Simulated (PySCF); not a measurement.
SMILES C(=C=CN)=CC=S, C5H5NS

Geometry:
```tsv
atom	x (Å)	y (Å)	z (Å)
N1	2.197	0.853	0.069
C2	1.982	-0.445	-0.186
C3	0.731	-0.949	-0.251
C4	-0.511	-1.085	-0.243
C5	-1.857	-0.978	-0.182
C6	-2.439	0.298	0.091
S7	-1.674	1.735	0.359
H8	3.129	1.238	0.121
H9	1.387	1.454	0.213
H10	2.872	-1.068	-0.336
H11	-2.508	-1.843	-0.338
H12	-3.540	0.291	0.122
```

The calculation used quadratic response CAM-B3LYP/def2-TZVPD first hyperpolarisability, Taylor convention, gas phase in PySCF 2.14.0. Geometry: PBE0-D3(BJ)/def2-SVP.

Give the tensor of the second harmonic β(−2ω;ω,ω) at 1907 nm in the axes of these coordinates.

In au, Taylor convention; rows are the first index (the induced dipole):
|  | xx | yy | zz | xy | xz | yz |
| --- | --- | --- | --- | --- | --- | --- |
| x | -177.7 | +428.9 | +79.3 | -177.2 | -27.2 | +77.2 |
| y | -144.5 | -244.1 | -64.1 | +391.7 | +71.2 | -39.0 |
| z | -21.0 | -41.4 | -38.3 | +72.4 | +65.1 | -57.8 |

Norm of βᵢ = ⅓ Σⱼ (βᵢⱼⱼ + βⱼᵢⱼ + βⱼⱼᵢ): 565.4 au, hyper-Rayleigh value 306.9 au.

Timing: the PySCF run behind this (12 atoms in its input) needed 36 s on one thread of AMD EPYC 9R45, with a peak memory of 1.2 GiB. The host was shared with other jobs, which can slow a run.
